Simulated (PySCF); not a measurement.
Computed structure and properties of Ra(NH2)2

System: Ra(NH2)2 (singlet); start: displaced along the imaginary mode (C1). Method: PySCF 2.14.0, RKS B3LYP, Ra CRENBL with ECP78, N def2-SVP, H def2-SVP; non-relativistic Hamiltonian with scalar-relativistic core potentials where named; density fitting; no spin-orbit coupling.

Input of the relaxation:

```python
mol = gto.M(atom='''
Ra    -0.02800     0.00447     0.00000
N      0.19195    -0.02096     2.61585
H      0.79570     0.47513     3.28854
H     -0.32861    -0.64918     3.24928
N      0.19511    -0.04078    -2.61585
H      0.77941    -0.54704    -3.29599
H     -0.34491     0.57727    -3.24184''',
    basis={'Ra': 'CRENBL', 'N': 'def2-SVP', 'H': 'def2-SVP'},
    ecp={'Ra': 'CRENBL'},
    charge=0, spin=0)
mf = dft.RKS(mol, xc='B3LYP')
mf.grids.atom_grid = (50, 194)
mf = mf.density_fit()  # fitting sets: Ra AutoAux, N def2-universal-JKFIT, H def2-universal-JKFIT
mf.conv_tol = 1e-08; mf.max_cycle = 55
mf.kernel(dm0)  # dm0: converged density of the start geometry
# quasi-Newton relaxation in Cartesian coordinates to a largest gradient under 0.00045 Eh/bohr, steps kept in the point group
```

Run from Python with OMP_NUM_THREADS=2; the lines above give its settings. Where DIIS fails, smearing, a level shift and second-order steps follow.
It took 94 s on 2 threads of Arm Neoverse V1 (shared host), from the converged density of the start.

Course of the relaxation:

```tsv
step	energy above end (eV)	largest force component within the symmetry (eV/Å)
0	0.4904	0.156
1	0.4834	0.165
2	0.4125	0.652
3	0.3161	0.861
4	0.2773	0.590
5	0.2397	0.910
6	0.2172	0.465
7	0.1928	0.515
32	0.0008	0.038
33	0.0006	0.044
34	0.0003	0.038
35	0.0001	0.021
36	0.0000	0.027
37	0.0000	0.012
```
(The steps between are left out.)

Relaxed geometry (nearly C2v):

```xyz
7

Ra   -1.3471    0.1547    0.0099
N     0.1673   -0.1303    1.9994
H     1.1853   -0.2557    1.9702
H    -0.0396   -0.1404    3.0042
N     0.1586    0.0772   -2.0030
H     1.1798   -0.0170   -1.9728
H    -0.0436    0.1105   -3.0079
```

```json
{"contact": "Ra1–N2 (NH2)", "Å": "2.516"}
{"contact": "Ra1–N5 (NH2)", "Å": "2.515"}
```

On the finer grid (75, 302):

```
HOMO                                                          : -4.46 eV
LUMO                                                          : -1.56 eV
Dipole about the centre of mass                               : 5.94 D
Set of Mulliken populations of Ra1 outside the core potential : s 2.15, p 6.12, d 0.80
D3(BJ) dispersion energy (not in the energies)                : -0.186 eV
```

| atom | Mulliken (e) | Löwdin (e) | spin (e) |
| --- | --- | --- | --- |
| Ra1 | 0.93 | 0.75 | 0.00 |
| N2 | -0.62 | -0.46 | 0.00 |
| H3 | 0.08 | 0.04 | 0.00 |
| H4 | 0.07 | 0.04 | 0.00 |
| N5 | -0.62 | -0.46 | 0.00 |
| H6 | 0.08 | 0.04 | 0.00 |
| H7 | 0.07 | 0.04 | 0.00 |

On the grid (50, 194), as all that follows. Harmonic modes: a minimum; lowest 82 cm⁻¹ (negative: unstable), highest 3508 cm⁻¹, zero-point energy 1.223 eV.

Taking off one NH2 (charge -1, singlet; the rest: singlet) in vacuum, both parts rigid, costs 8.46 eV; the small basis without counterpoise inflates it. Most of it is the attraction of opposite charges; other ways to part are cheaper, and one spin state was tried for the rest.

Rigid scan of NH2 along the line from its metal:

```
distance to N2 (Å)  energy (eV)
              2.22        0.580
              2.32        0.228
              2.42        0.051
              2.52        0.000
              2.62        0.041
              2.72        0.146
              2.92        0.470
              3.22        1.071
              3.62        1.859
              4.12        2.555
```

One start shape was tried, so this needn't be the lowest isomer.
